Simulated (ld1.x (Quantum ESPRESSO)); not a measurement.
## An odd input for ld1.x (Quantum ESPRESSO) 7.5 (lead (Pb))

Command:

```bash
ld1.x < Pb.in > Pb.out
```

Input:

```
&input
   title='Pb', zed=82., rel=1, dft='PBE', iswitch=3,
   config='[Xe] 4f14 5d10 6s2 6p1',
   nld=3, rlderiv=2.25, eminld=-4.0, emaxld=5.0, deld=0.02
 /
 &inputp
   pseudotype=2, tm=.false., rho0=0.001, lloc=-2, rcloc=1.40,
   nlcc=.false.,
   file_pseudopw='Pb.UPF', file_wfcaegen='ae.wfc', file_wfcncgen='nc.wfc', file_beta='beta', file_chi='chi'
 /
3
6S  1  0   2.00   0.00  2.05  2.05  0.0
6P  2  1   1.00   0.00  2.05  2.05  0.0
5D  3  2  10.00   0.30  1.50  1.50  0.0
 &test
   configts(1)='5d10 6s2 6p1'
 /
```

This is an input that runs to its end, with one change: an energy typed for the occupied state 5D. The unchanged file is no sound one. Note: ghost states, extra bound levels that the all-electron valence spectrum of the same l lacks: s at -57.8 eV, p at -1.07 eV. A true bound ghost makes a file unfit for plane-wave use.

Problem. How does the run end?

Solution. The program refuses the input: "ld1_readin: unbound states must be empty".

```
Program LD1 v.7.5

 %%%%%%%%%%%%%%%%%%%%%%%%%%%%%%%%%%%%%%%%%%%%%%%%%%%%%%%%%%%%%%%%%%%%%%%%%%%%%%
     Error in routine ld1_readin (1):
     unbound states must be empty
 %%%%%%%%%%%%%%%%%%%%%%%%%%%%%%%%%%%%%%%%%%%%%%%%%%%%%%%%%%%%%%%%%%%%%%%%%%%%%%

     stopping ...
```
